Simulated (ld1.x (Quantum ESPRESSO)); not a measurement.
## O: excitation energies, all-electron against PAW

O, PAW, made with ld1.x (Quantum ESPRESSO) 7.5 (LDA (PZ), scalar-relativistic). Core [He], reference 2s2 2p4. Waves: 2s (bound): rcut 0.65, rcutus 0.80 bohr; 2s channel at 2.4 Ry: rcut 0.65, rcutus 0.80 bohr; 2p (bound): rcut 1.70, rcutus 1.90 bohr; 2p channel at -0.25 Ry: rcut 1.70, rcutus 1.90 bohr. Local part: all-electron potential smoothed inside 0.65 bohr (lloc = -1). Core correction: a·sin(br)/r model core inside 0.65 bohr. Augmentation charge: GAUSS, radius 0.60 bohr.

Energies are relative to the spin-unpolarised reference configuration 2s2 2p4; without spin polarisation the order of configurations can differ from experiment. Not all tests gave a result: test run stopped at test 4 of 9 (negative rho).

| valence configuration | charge | ΔE all-electron (eV) | error AE − PS (meV) |
| --- | --- | --- | --- |
| 2s2 2p3 | +1 | 16.584 | +35 |
| 2s2 2p2 | +2 | 50.292 | +202 |
| 2s2 2p1 | +3 | 104.255 | +550 |

Levels in the configuration 2s2 2p3:

```json
{"level": "2s", "all-electron (eV)": "-39.397", "pseudo (eV)": "-39.460"}
{"level": "2p", "all-electron (eV)": "-24.587", "pseudo (eV)": "-24.500"}
```

The run behind this took 0.82 s (wall time) on one thread (processor not recorded).
